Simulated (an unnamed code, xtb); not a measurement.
One start, two levels: [C3H9O2Si]+ (intended: bonds 9 C–H, 2 C–O, 1 C–Si, 2 O–Si), flat 2D drawing taken as the geometry.

```xyz
15

C     -0.5067     2.0679    -1.7375
O      0.6642     1.1033    -1.3459
Si     0.4515     0.0267    -0.2277
C      1.6224    -0.9378     0.1638
O     -0.9319    -0.0854     0.4988
C     -1.1445    -1.1621     1.6170
H     -1.3197     2.7375    -2.0093
H      0.1336     2.5449    -2.4776
H     -1.1471     1.5910    -0.9974
H      2.4370    -1.6087     0.4361
H      2.2633    -0.4604    -0.5769
H      1.0852    -1.4936     0.9326
H     -1.2923    -1.9105     2.3943
H     -2.1698    -0.8199     1.7515
H     -0.1452    -1.5927     1.5782
```
Charge +1, spin multiplicity 1.

With GFN2-xTB as run in xtb the first stationary point (very flat minimum (lowest mode 12 cm⁻¹; its symmetry is not resolved)) lies 409.4 kcal/mol below the start; the intended bonds are there; point group C1.

**Question.** What does PBE0/def2-TZVP, restricted (unnamed code) give from the same start?

**Answer.** The same connectivity: the first stationary point (minimum) lies 452.5 kcal/mol below the start; the intended bonds are there; point group C1 (very close to Cs).
Bonds (Å): C1–O2 1.441, C1–H7 1.088, C1–H8 1.088, C1–H9 1.089, O2–Si3 1.562, Si3–C4 1.816, Si3–O5 1.566, C4–H10 1.094, C4–H11 1.091, C4–H12 1.094, O5–C6 1.437, C6–H13 1.088, C6–H14 1.088, C6–H15 1.090; angles (°): O2–C1–H7 107.3, O2–C1–H8 107.3, O2–C1–H9 110.7, H7–C1–H8 110.0, H7–C1–H9 110.7, H8–C1–H9 110.7, C1–O2–Si3 136.0, O2–Si3–C4 118.3, O2–Si3–O5 117.2, C4–Si3–O5 124.5, Si3–C4–H10 109.8, Si3–C4–H11 109.8, Si3–C4–H12 110.0, H10–C4–H11 109.5 (the first ones only). The run left the plane of its flat start without a push: numerical noise or an electronic solution of lower symmetry broke it. Bonds are judged by distance (1.2 times the sum of covalent radii, 1.32 for bridging hydrogen, 1.5 where pieces are held stiffly; atoms across a flat four-ring of two O, N, S or halogen bridges, and doubly bridged s-block atoms, are not joined).
